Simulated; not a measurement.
Reactions of C$_{6}$H$_{6}$, SMILES `CC#CC#CC`.

Computed with an electronic-structure code on PBE0-D4/def2-TZVP structures; ΔE is electronic, products minus reactants. CCSD(T)/CBS is the MP2 limit (def2-TZVPP, def2-QZVPP) plus CCSD(T) − MP2 in def2-TZVPP, frozen cores. This one scheme is used for every species, atoms too. Functionals use def2-TZVPP. No spin–orbit coupling; open shells (•) take unrestricted orbitals. Spin–orbit coupling would lower the free atoms: a little for C. For Ge outer-core shells are correlated without core-valence functions, so the limit isn't a true one: a few kJ/mol of doubt a bond, and 10 to 20 or more in all where bonds break to atoms. Scalar relativity is left out up to krypton. Each species was taken in one conformer, which may not be the lowest.

```
                                                 reaction  MP2/CBS(def2) (kcal/mol)  B2PLYP (kcal/mol)  ωB97M-V (kcal/mol)  PBE0-D4 (kcal/mol)
                `CC#CC#CC` + `OC=S` → `CC#COC=S` + `C#CC`                      32.2               30.6                27.7                31.2
    `CC#CC#CC` + `NC1(O)C=N1` → `CNC1(O)C=N1` + `C#CC#CC`                      14.4               14.2                13.3                15.1
                             `CC#CC#CC` → `C1=CC2C3C1C23`                       2.2               12.0                -0.3                -3.8
              `CC#CC#CC` + `CNBN` → `CN(C)BN` + `C#CC#CC`                      11.9               12.6                11.8                13.2
              `CC#CC#CC` + `C1CC1` → `CC#CC#CC1CC1` + CH₄                      -5.4               -4.1                -3.6                -4.1
                                 `CC#CC#CC` → 6 C• + 6 H•                    1328.8             1292.6              1298.6              1315.8
`CC#CC#CC` + `O[Si](F)(F)F` → `CO[Si](F)(F)F` + `C#CC#CC`                      21.1               19.1                18.7                20.5
              `CC#CC#CC` + GeH₄ → `CC#[C][GeH3]` + `C#CC`                      -1.5                0.3                -2.6                 2.5
                            `CC#CC#CC` → `C12C3C1C1C2C31`                      44.0               54.9                38.1                33.9
              `CC#CC#CC` + `CCCCN` → `CCCCNC` + `C#CC#CC`                      12.9               12.8                12.1                13.5
```

Problem. Give the CCSD(T)/CBS values in the same order. (An estimate is asked.)

Solution. The calculation gave: 29.3, 13.2, 3.3, 11.1, -4.2, 1292.9, 19.0, -3.1, 44.4, 11.9 kcal/mol.

Largest T1 diagnostic: 0.018, for `OC=S`.

Wall times of runs on species here (5 to 19 atoms): PBE0-D4/def2-TZVPP single point (20 runs), 0.25 to 3.8 s each on 2 to 4 threads, plus one NVIDIA H100 GPU for 2 of the runs; wB97M-V/def2-TZVPP single point (20 runs), 0.9 to 14 s each on 2 to 4 threads, plus one NVIDIA H100 GPU for 2 of the runs; CCSD(T)/def2-QZVPP single point (3 runs), 4.8 to 38 s each on 2 threads; PBE0-D4/def2-TZVP vibrational analysis (15 runs), 1.7 s to 4.2 min each on 2 to 4 threads, plus one NVIDIA H100 GPU for one of the runs. They ran on various AMD EPYC, Arm Neoverse and Intel Xeon processors (where recorded). Some hosts and some GPUs were shared with other jobs. The program was a development build.
